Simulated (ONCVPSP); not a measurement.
actinium: what ONCVPSP 4.0.1 does with a changed input

Command:

```bash
oncvpsp.x < Ac.dat > Ac.out
```

Input:

```
# ATOM AND REFERENCE CONFIGURATION
# atsym  z   nc   nv     iexc    psfile
  Ac 89.00   13    5  -001012      upf
#
#   n    l    f
    1    0    2.00
    2    0    2.00
    2    1    6.00
    3    0    2.00
    3    1    6.00
    3    2   10.00
    4    0    2.00
    4    1    6.00
    4    2   10.00
    4    3   14.00
    5    0    2.00
    5    1    6.00
    5    2   10.00
    6    0    2.00
    6    1    6.00
    6    2    1.00
    7    0    1.75
    7    1    0.25
#
# PSEUDOPOTENTIAL AND OPTIMIZATION
# lmax
    3
#
#   l,   rc,      ep,       ncon, nbas, qcut
    0    0.50    0.00    4    8    4.30
    1    3.75    0.00    4    7    3.40
    2    4.00    0.00    4    9    4.00
    3    3.35    0.39    5    8    3.70
#
# LOCAL POTENTIAL
# lloc, lpopt,  rc(5),   dvloc0
    4    5    1.70   -1.00
#
# VANDERBILT-KLEINMAN-BYLANDER PROJECTORs
# l, nproj, debl
    0    2    3.90
    1    2    3.50
    2    2    2.00
    3    1    3.30
#
# MODEL CORE CHARGE
# icmod, fcfact, rcfact
    3    4.50    1.20
#
# LOG DERIVATIVE ANALYSIS
# epsh1, epsh2, depsh
   -3.00    5.00    0.02
#
# OUTPUT GRID
# rlmax, drl
    6.00    0.01
#
# TEST CONFIGURATIONS
# ncnf
    4
# nvcnf
#   n    l    f
    5
    6    0    2.00
    6    1    6.00
    6    2    1.00
    7    0    2.00
    7    1    0.00
#
    5
    6    0    2.00
    6    1    6.00
    6    2    1.00
    7    0    1.00
    7    1    0.00
#
    5
    6    0    2.00
    6    1    6.00
    6    2    1.00
    7    0    0.00
    7    1    0.00
#
    5
    6    0    1.00
    6    1    6.00
    6    2    1.00
    7    0    2.00
    7    1    0.00
#
```

This is an input that runs to its end, with one change: rc of l = 0 set to 0.50 bohr. The unchanged file is no sound one. Note: ghosts flagged at negative energy: s at -11.2 eV; GHOST(+) flagged for p at 40.1 eV, f at 64.5 eV, d at 97.2 eV. A true bound ghost makes a file unfit for plane-wave use.

Task: How does the run end?

Result: The program refuses the input: "test_data: rc < rc(lloc) for l = 0. Not allowed.".

```
ONCVPSP  (Optimized Norm-Conservinng Vanderbilt PSeudopotential)
scalar-relativistic version 4.0.1

test_data: rc < rc(lloc) for l = 0.  Not allowed.
ERROR: test_data found   1 ERROR; stopping
```
